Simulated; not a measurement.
Cf69+, configuration [Ar] 3d10 4s1 (the NIST ground configuration).

Calculated with a radial shooting solver on a logarithmic mesh with Libxc functionals: Dirac Kohn-Sham, BLYP, spin-unpolarised, spherical densities, finite nucleus; Fermi nuclear charge, rms radius 5.84 fm (estimated from 0.836 A^(1/3) + 0.57 fm).

Energy parts (hartree):
total: -28631.9796
kinetic: 37287.7655
electron-nucleus: -69694.5272
Hartree: 4133.5170
exchange-correlation: -358.7349

Orbitals (lengths in bohr, moments of r in powers of bohr):
orbital  occ.  eigenvalue (hartree)      <r^2>
1s1/2       2             -5138.147  0.0002181
2s1/2       2             -1118.991   0.003160
2p1/2       2             -1089.474   0.002138
2p3/2       4             -894.7448   0.003282
3s1/2       2             -403.8432    0.01979
3p1/2       2             -390.6265    0.01755
3p3/2       4             -342.8503    0.02294
3d3/2       4             -322.8248    0.01690
3d5/2       6             -313.2947    0.01829
4s1/2       1             -202.2424    0.07512

The highest occupied level is 4s1/2 at -5503.3 eV. The electron density at the nucleus is 1.022e+07 e/bohr^3. For comparison, the ionisation energy in NIST's Atomic Spectra Database is 5520 eV (theoretical). In exact Kohn-Sham theory the highest level is minus the ionisation energy, but local and semilocal functionals leave it too shallow, through self-interaction and a potential that decays too fast; potentials with the right tail come closer.

Beside tabulated values, note that spin-unpolarised runs miss the spin-polarisation part of the exchange energy of open shells.

The run behind this took 0.06 s of wall time on one thread (processor not recorded).
